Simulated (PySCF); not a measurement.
A side-by-side comparison of computed properties.

First species: GeH10OSi3.
SMILES: `[SiH3][SiH]([O][GeH3])[SiH3]`

Second species: Cu(py)(vinyl), C₇H₈CuN (singlet state).
SMILES: `C=[CH][Cu]<-[n]1ccccc1`

Levels: CAM-B3LYP/def2-SVPD for HOMO energy, LUMO energy, HOMO–LUMO gap and static isotropic polarisability; TDDFT CAM-B3LYP/def2-SVPD for lowest singlet excitation; TDA CAM-B3LYP/def2-SVPD for lowest triplet excitation (Tamm–Dancoff). Geometries: PBE0-D3(BJ)/def2-SVP. Each species is one conformer at its optimised geometry, gas phase, non-relativistic unless stated; the electronic structure was computed with PySCF and density fitting.

Dipoles, sizes and rotational constants follow the conformer. The torsions of the flexible species, by atom-mapped SMILES:
- `[SiH3:1][SiH:2]([SiH3:3])[O:4][GeH3:5]`: Si1–Si2–O4–Ge5 176°

| property | column X | column Y |
| --- | --- | --- |
| HOMO energy | -6.83 eV | -8.70 eV |
| LUMO energy | -0.98 eV | 0.17 eV |
| HOMO–LUMO gap | 5.85 eV | 8.87 eV |
| lowest singlet excitation | 3.33 eV | 5.66 eV |
| lowest triplet excitation (Tamm–Dancoff) | 3.27 eV | 5.08 eV |
| static isotropic polarisability | 116.0 au | 123.3 au |

**Question.** Which column belongs to which species?

**Answer.** Column X is the second species and column Y the first. The first has 15 atoms and 92 electrons, the second 17 and 86.

**Question.** How does each property change from the first species to the second?

**Answer.** HOMO energy +1.87 eV; LUMO energy -1.15 eV; HOMO–LUMO gap -3.02 eV; lowest singlet excitation -2.33 eV; lowest triplet excitation (Tamm–Dancoff) -1.81 eV; static isotropic polarisability -7.3 au.

On the first: The polarisability is 18.27 Å³ as a volume (1 au = 0.148185 Å³), or 1.34 au for each of the 92 electrons. In wavenumbers S1 is 45600 cm⁻¹ (1 eV = 8065.54 cm⁻¹). The calculation is non-relativistic and has no spin–orbit coupling, an omission that weighs most on germanium.

On the second: The polarisability is 17.19 Å³ as a volume (1 au = 0.148185 Å³), or 1.35 au for each of the 86 electrons. The principal polarisabilities are 81.9, 106.8 and 159.3 au; their mean is the isotropic value.

Time and hardware: of two timed runs behind this (TDDFT CAM-B3LYP/def2-SVPD; inputs of 15 to 17 atoms), the shorter took 67 s of wall time and the longer 2.3 min, on 1 to 2 threads of Arm Neoverse V2 or Intel Xeon 6975P-C. The hosts were shared, so the times are rough.
